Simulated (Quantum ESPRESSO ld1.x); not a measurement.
Values are calculated unless marked as measured or tabulated.
Species: the uranium ion U36+. Configuration: [Kr] 4d10 4f10.

Level of theory: scalar-relativistic Kohn-Sham, LDA (Slater exchange, Perdew-Zunger correlation), spin-polarised, spherical densities, point nucleus; open shells are filled with parallel spins first (ld1.x of Quantum ESPRESSO 7.5).

Energy parts (eV):
total: -742392.9
kinetic: 876922.5
electron-nucleus: -1810015.7
Hartree: 201793.2
exchange-correlation: -11092.9

Orbitals (lengths in bohr, moments of r in powers of bohr; r(90%) holds 90 % of the orbital's charge):
[
 {"orbital": "1s down", "occ.": "1", "eigenvalue (eV)": "-117297", "<r^2>": "0.0002615", "r(90%)": "0.0253", "<r>": "0.01364", "<r^4>": "1.954e-07"},
 {"orbital": "1s up", "occ.": "1", "eigenvalue (eV)": "-117297", "<r^2>": "0.0002615", "r(90%)": "0.0253", "<r>": "0.01364", "<r^4>": "1.954e-07"},
 {"orbital": "2s up", "occ.": "1", "eigenvalue (eV)": "-22954.5", "<r^2>": "0.003907", "r(90%)": "0.0895", "<r>": "0.05728", "<r^4>": "0.00002676"},
 {"orbital": "2s down", "occ.": "1", "eigenvalue (eV)": "-22954.1", "<r^2>": "0.003906", "r(90%)": "0.0895", "<r>": "0.05728", "<r^4>": "0.00002675"},
 {"orbital": "2p up", "occ.": "3", "eigenvalue (eV)": "-19279.0", "<r^2>": "0.003495", "r(90%)": "0.0874", "<r>": "0.05339", "<r^4>": "0.00002439"},
 {"orbital": "2p down", "occ.": "3", "eigenvalue (eV)": "-19278.7", "<r^2>": "0.003495", "r(90%)": "0.0873", "<r>": "0.05339", "<r^4>": "0.00002438"},
 {"orbital": "3s up", "occ.": "1", "eigenvalue (eV)": "-6714.29", "<r^2>": "0.02493", "r(90%)": "0.217", "<r>": "0.1475", "<r^4>": "0.0009356"},
 {"orbital": "3s down", "occ.": "1", "eigenvalue (eV)": "-6708.83", "<r^2>": "0.02491", "r(90%)": "0.217", "<r>": "0.1475", "<r^4>": "0.0009339"},
 {"orbital": "3p up", "occ.": "3", "eigenvalue (eV)": "-5692.98", "<r^2>": "0.02670", "r(90%)": "0.227", "<r>": "0.1517", "<r^4>": "0.001112"},
 {"orbital": "3p down", "occ.": "3", "eigenvalue (eV)": "-5687.26", "<r^2>": "0.02667", "r(90%)": "0.227", "<r>": "0.1516", "<r^4>": "0.001109"},
 {"orbital": "3d up", "occ.": "5", "eigenvalue (eV)": "-4813.44", "<r^2>": "0.02217", "r(90%)": "0.213", "<r>": "0.1378", "<r^4>": "0.0008524"},
 {"orbital": "3d down", "occ.": "5", "eigenvalue (eV)": "-4808.89", "<r^2>": "0.02214", "r(90%)": "0.213", "<r>": "0.1377", "<r^4>": "0.0008498"},
 {"orbital": "4s up", "occ.": "1", "eigenvalue (eV)": "-2561.86", "<r^2>": "0.1103", "r(90%)": "0.446", "<r>": "0.3129", "<r^4>": "0.01718"},
 {"orbital": "4s down", "occ.": "1", "eigenvalue (eV)": "-2554.19", "<r^2>": "0.1104", "r(90%)": "0.446", "<r>": "0.3131", "<r^4>": "0.01723"},
 {"orbital": "4p up", "occ.": "3", "eigenvalue (eV)": "-2216.73", "<r^2>": "0.1262", "r(90%)": "0.479", "<r>": "0.3338", "<r^4>": "0.02280"},
 {"orbital": "4p down", "occ.": "3", "eigenvalue (eV)": "-2209.58", "<r^2>": "0.1264", "r(90%)": "0.480", "<r>": "0.3341", "<r^4>": "0.02289"},
 {"orbital": "4d up", "occ.": "5", "eigenvalue (eV)": "-1877.00", "<r^2>": "0.1325", "r(90%)": "0.499", "<r>": "0.3401", "<r^4>": "0.02619"},
 {"orbital": "4d down", "occ.": "5", "eigenvalue (eV)": "-1869.96", "<r^2>": "0.1328", "r(90%)": "0.500", "<r>": "0.3406", "<r^4>": "0.02634"},
 {"orbital": "4f up", "occ.": "7", "eigenvalue (eV)": "-1529.11", "<r^2>": "0.1201", "r(90%)": "0.490", "<r>": "0.3236", "<r^4>": "0.02366"},
 {"orbital": "4f down", "occ.": "3", "eigenvalue (eV)": "-1521.11", "<r^2>": "0.1207", "r(90%)": "0.491", "<r>": "0.3243", "<r^4>": "0.02391"}
]

The highest occupied level is 4f down at -1521.1 eV. Spin moment in Bohr magnetons: 4.

Run time: the calculation behind this needed 0.75 s of wall time on one thread (processor not recorded).
